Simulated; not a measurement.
The numbers below are computed, except where a source is named.
Coulomb parameter of the 5f shell of the protactinium ion Pa+ in the model configuration [Rn] 5f1 7s2 7p1, as a second difference U = [E(n + 0.25) + E(n - 0.25) - 2 E(n)] / (0.25)^2 with all orbitals relaxed. "Bare": the charge of the atom changes with n. "Screened": the 7p shell takes up the change at fixed total charge, which measures U(5f,5f) + U(7p,7p) - 2 U(5f,7p). Level of theory: scalar-relativistic Kohn-Sham, PBEsol, spin-unpolarised, spherical densities, point nucleus (a radial shooting solver on a logarithmic mesh with Libxc functionals).

| case | configuration | E - E(n) (eV) |
|---|---|---|
| start | [Rn] 5f1 7s2 7p1 | 0.000 |
| bare +0.25 | [Rn] 5f1.25 7s2 7p1 | -3.504 |
| bare -0.25 | [Rn] 5f0.75 7s2 7p1 | 4.242 |
| screened +0.25 | [Rn] 5f1.25 7s2 7p0.75 | -1.966 |
| screened -0.25 | [Rn] 5f0.75 7s2 7p1.25 | 2.274 |

U(bare) = 11.814 eV, U(screened by 7p) = 4.929 eV, against the Slater integral F0(5f,5f) = 17.335 eV with frozen orbitals.

Cost: 5 timed runs behind this needed 0.26 to 0.27 s of wall time each (median 0.26 s), on one thread (processor not recorded).
